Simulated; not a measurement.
`[OH][Al]([Cl])[Br]` + `F[C]1=[CH][AlH]1` → `[OH][Al]([F])[Br]` + `Cl[C]1=[CH][AlH]1`  (redistribution)

Computed with an electronic-structure code on PBE0-D4/def2-TZVP structures; ΔE is electronic, products minus reactants. CBS: MP2 limit from def2 TZ/QZ plus the TZ coupled-cluster correction, frozen cores. DFT in def2-TZVPP. HSE06 is defined as in plane-wave codes. For Br outer-core shells are correlated without core-valence functions, which leaves a few kJ/mol of doubt a bond. Scalar relativity is left out up to krypton. One conformer a species, not always the lowest.

Task: Is it downhill or uphill in electronic energy at CCSD(T)/CBS, and by how much? (Best estimate.)

Result: The calculation gave: Downhill: ΔE = -11.5 kcal/mol.

Task: What do these levels give: LDA (SPW92), PBE-D4, r2SCANh-D4, HSE06-D4, ωB97X-V, ωB97M-V, B2PLYP, PBE, r2SCAN, r2SCANh, LC-ωPBE, HF/CBS(def2)? (Best estimate.)

Result: Computed: LDA (SPW92) -8.2, PBE-D4 -9.1, r2SCANh-D4 -9.3, HSE06-D4 -8.7, ωB97X-V -8.4, ωB97M-V -8.7, B2PLYP -10.9, PBE -8.9, r2SCAN -9.3, r2SCANh -9.3, LC-ωPBE -8.4, HF/CBS(def2) -8.4 kcal/mol.

Largest T1 diagnostic among the species: 0.015.

At CCSD(T), def2-SVP lies +4.4 kcal/mol from the extrapolated value and def2-TZVPP +0.7 kcal/mol. From BLYP to BHLYP (50 % exact exchange), in def2-TZVPP and without D4, ΔE moves by +0.9 kcal/mol. Leaving LDA and LC-ωPBE aside and taking each functional with its dispersion term where it has one, the values spread over 2.5 kcal/mol, from B2PLYP to ωB97X-V. LDA lies +0.7 kcal/mol from PBE without D4.

Wall times of runs on species here (5 to 6 atoms): LC-wPBE/def2-TZVPP single point (3 runs), 1.9 to 3.1 s each; CCSD(T)/def2-SVP single point (4 runs), 0.85 to 6 s each; wB97M-V/def2-TZVPP single point (4 runs), 7.5 to 23 s each; PBE0-D4/def2-TZVP vibrational analysis (4 runs), 40 s to 2.7 min each. They ran on 2 threads of AMD EPYC 7R13 or Arm Neoverse V1 (where recorded). Some hosts were shared with other jobs. The program was a development build.
